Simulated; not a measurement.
Species: Kr2.75+. Configuration: [Ar] 3d10 4s2 4p(up 2, down 1.25) (fractional occupations, a model configuration). All-electron calculation, non-relativistic Kohn-Sham, BLYP, spin-polarised, spherical densities, point nucleus. Program: a radial shooting solver on a logarithmic mesh with Libxc functionals.

Unscreened Slater integrals over Kohn-Sham orbitals (eV). They are taken over the spin-up orbitals.

\begin{tabular}{lr}
integral & value \\ \hline
F0(4p,4p) & 14.520 \\
F2(4p,4p) & 7.6879 \\
F0(4p,4s) & 15.343 \\
G1(4p,4s) & 10.402 \\
F0(4p,3d) & 18.793 \\
F2(4p,3d) & 4.1040 \\
G1(4p,3d) & 1.3766 \\
G3(4p,3d) & 1.2878 \\
F0(4s,4s) & 16.349 \\
F0(4s,3d) & 20.816 \\
G2(4s,3d) & 1.7534 \\
F0(3d,3d) & 45.129 \\
F2(3d,3d) & 21.730 \\
F4(3d,3d) & 13.696 \\
\end{tabular}

Derived for the open shells (J is the average intra-shell exchange parameter used in DFT+U). 4p: J = F2/5 = 1.538 eV.

Time and hardware: the run behind this took 0.2 s on one thread (processor not recorded).
